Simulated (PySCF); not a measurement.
BFO, triplet, geometry from GFN2-xTB (a higher spin typed on purpose: for a closed-shell molecule this is an excited state). Base run: DF-PBE/aug-cc-pVDZ in PySCF.

Here is a job for PySCF.
```python
from pyscf import gto, scf, dft
import numpy

mol = gto.M(
    atom='''
F    -0.99621526    0.24724638    0.11745443
B     0.04267924   -0.54682470   -0.35213529
O     1.09406763    0.06361327    0.08794831
''',
    basis='aug-cc-pvdz',
    spin=2,
    verbose=4,
)
print('smallest overlap eigenvalue', numpy.linalg.eigvalsh(mol.intor('int1e_ovlp'))[0])

mf = dft.UKS(mol)
mf.xc = 'pbe'
mf = mf.density_fit(auxbasis='def2-universal-jkfit')
mf.kernel()
```

The base run was repeated with changes; each row names its change, and settings that it needs were set with it.

```tsv
change	ΔE vs base (mEh)	basis functions	orbitals kept	dipole (D)	SCF cycles	outcome
base	0.000	69	69	0.76	10	converged
remove_linear_dep_ threshold = 1e-6	0.000	69	69	0.76	10	converged
cart = on	-5.032	75	75	0.76	10	converged
remove_linear_dep_ threshold = 1e-2	-	69	-	-	50	not converged
remove_linear_dep_ threshold = 1e-8	0.000	69	69	0.76	10	converged
remove_linear_dep_ threshold = 1e-3	-	69	-	-	50	not converged
remove_linear_dep_ threshold = 1e-5	0.000	69	69	0.76	10	converged
remove_linear_dep_ threshold = 1e-4	0.000	69	69	0.76	10	converged
uncontracted = on (with basis='unc-aug-cc-pvdz')	-8.625	105	105	0.77	10	converged
```

Open shells are given as the SCF converged; they aren't shown to be the lowest states, and a large step between rows can be another state.
